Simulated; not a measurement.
Input:

Input:
```yaml
crystal:
  periodic: [false, false, false]
  atoms:
    - {symbol: Sr, position_ang: [-0.11955528, -0.42421036, -0.45772229]}
    - {symbol: F, position_ang: [0.12207594, 1.64112377, 0.30935921]}
    - {symbol: F, position_ang: [0.38271300, 0.14998662, 1.62324603]}
basis:
  gaussian:
    orbitals: def2-TZVPD
hamiltonian:
  xc: {name: revPBE}
total_charge: 1
magnetization: {spin_polarized: true, initial_magnetization: 1}
output: {forces: true}
```

Task: What final total energy does it print?

Result: -230.23590 Eh (revPBE/def2-TZVPD). The basis has 113 functions.
